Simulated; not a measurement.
Q: Isoelectronic series with 8 electrons, all held in the configuration [He] 2s2 2p4, which need not be the ground one along the series. All-electron calculation, scalar-relativistic Kohn-Sham, PBE, spin-unpolarised, spherical densities, finite nucleus; Fermi nuclear charge, rms radius of each element as measured or else 0.836 A^(1/3) + 0.57 fm. Program: a radial shooting solver on a logarithmic mesh with Libxc functionals. Total energies (hartree) and mean radii <r> (bohr) (* marks an orbital that is empty in some or all of the ions):

ion     E (hartree)      3d*     3p*      3s*       2p       2s        1s
Dy58+    -7679.0558   0.1732  0.1989   0.2057  0.07674  0.08733   0.02108
W66+     -9865.6260   0.1521  0.1742   0.1787  0.06725  0.07566   0.01832
Pb74+   -12403.3724   0.1354  0.1544   0.1568  0.05961  0.06608   0.01603
Cf90+   -18737.3421   0.1106  0.1247   0.1229  0.04803  0.05100   0.01238
Sg98+   -22690.4272   0.1011  0.1131   0.1091  0.04350  0.04479   0.01085
Fl106+  -27332.5272  0.09295  0.1032  0.09677  0.03958  0.03916  0.009453

Estimate the row of Th82+.

A: E (hartree) -15338.6867; 3d* 0.1218; 3p* 0.1382; 3s* 0.1386; 2p 0.05332; 2s 0.05800; 1s 0.01408.

Run times: 7 timed runs behind this needed 0.03 to 0.04 s of wall time each (median 0.04 s), on one thread (processor not recorded).
